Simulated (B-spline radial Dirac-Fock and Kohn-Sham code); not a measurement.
Method: ΔSCF Dirac-Fock with Breit, self-energy and vacuum polarisation, finite nucleus, configuration average. Computed with an atomic code on a B-spline grid. Free atoms and ions in their tabulated ground configurations, energies from the vacuum level.

**Question.** Order these levels by binding energy, lowest first.
A. Pt³⁺ 3p1/2
B. Pu⁷⁺ 4p1/2
C. Md⁴⁺ 4p1/2
D. Ra²⁺ 3d5/2
E. Pt³⁺ 3d5/2
F. Hs⁶⁺ 4p1/2

**Answer.** B (1496.2 eV), C (1884.5 eV), E (2169.3 eV), F (2481.0 eV), A (3078.1 eV), D (3128.7 eV).
